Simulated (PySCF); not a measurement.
H5GeSi, charge +1, singlet, at a GFN2-xTB geometry (a state made from the parent by changing its charge). Base run: R2SCAN/STO-3G (PySCF).

PySCF was given this input:
```python
from pyscf import gto, scf, dft

mol = gto.Mole()
mol.atom = '''
    Si   -1.701018    0.206065   -0.022164
    Ge    0.813774   -0.098325    0.010553
    H    -2.077918   -0.816519   -1.005259
    H    -1.792476    1.607455   -0.450972
    H    -2.020471   -0.083041    1.380915
    H     1.691924   -1.327823    0.387925
    H     1.972424    0.881402   -0.340001
'''
mol.basis = 'sto-3g'
mol.charge = 1
mol.spin = 0
mol.verbose = 4
mol.build()

mf = dft.RKS(mol)
mf.xc = 'r2scan'
mf.kernel()
mf.analyze()
```

Each row names what was changed in the base input (with any setting that the change needs).

| change | ΔE vs base (mEh) | SCF cycles | outcome |
|---|---|---|---|
| base | 0.000 | 9 | converged |
| diis = off; damp = 0.6 (with mf.diis_start_cycle = 200; with mf.max_cycle = 150) | 0.000 | 14 | converged |
| DIIS = ADIIS | 0.000 | 11 | converged |
| diis = off; damp = 0.3 (with mf.diis_start_cycle = 200; with mf.max_cycle = 150) | 0.000 | 15 | converged |
| conv_tol = 1e-12 | 0.000 | 11 | converged |
| damp = 0.5; diis_start_cycle = 5 | 0.000 | 9 | converged |
| init_guess = 1e | 0.000 | 20 | converged |
| diis_space = 2 | 0.000 | 14 | converged |
| conv_tol = 1e-4 | 0.000 | 6 | converged |
| init_guess = huckel | 0.000 | 10 | converged |
| diis = off (with mf.max_cycle = 100) | - | 100 | not converged |
| conv_tol_grad = 1e-3 | 0.000 | 9 | converged |
| init_guess = vsap | 0.000 | 11 | converged |
